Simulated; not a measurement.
Charge is removed step by step from the 7s level of Lr, starting from [Rn] 5f14 7s2 7p1. All-electron calculation, scalar-relativistic Kohn-Sham, r2SCAN, spin-unpolarised, spherical densities, finite nucleus; meta-GGA in the generalised Kohn-Sham scheme; Fermi nuclear charge, rms radius 5.95 fm (estimated from 0.836 A^(1/3) + 0.57 fm). Program: a radial shooting solver on a logarithmic mesh with Libxc functionals.

removed (e) = 0: E - E(0) (eV) 0.000; eigenvalue (eV) -6.624; E minus straight line (eV) 0.000
removed (e) = 0.25: E - E(0) (eV) 1.825; eigenvalue (eV) -7.999; E minus straight line (eV) -0.537
removed (e) = 0.5: E - E(0) (eV) 4.001; eigenvalue (eV) -9.427; E minus straight line (eV) -0.724
removed (e) = 0.75: E - E(0) (eV) 6.539; eigenvalue (eV) -10.899; E minus straight line (eV) -0.548
removed (e) = 1: E - E(0) (eV) 9.450; eigenvalue (eV) -12.406; E minus straight line (eV) 0.000

Removing the whole electron costs 9.450 eV by Delta-SCF, against 6.624 eV from minus the eigenvalue at the starting occupation. Slater's transition state (half an electron removed) gives 9.427 eV. Integrating minus the eigenvalue over the occupation (Janak's theorem) gives 9.456 eV. In this scalar-relativistic scheme the density is built from large components alone, so the theorem holds only approximately. The mean slope of the eigenvalue, de/dn, is 5.78 eV per electron.

Cost: 5 timed runs behind this needed 0.22 to 0.25 s of wall time each (median 0.24 s), on one thread (processor not recorded).
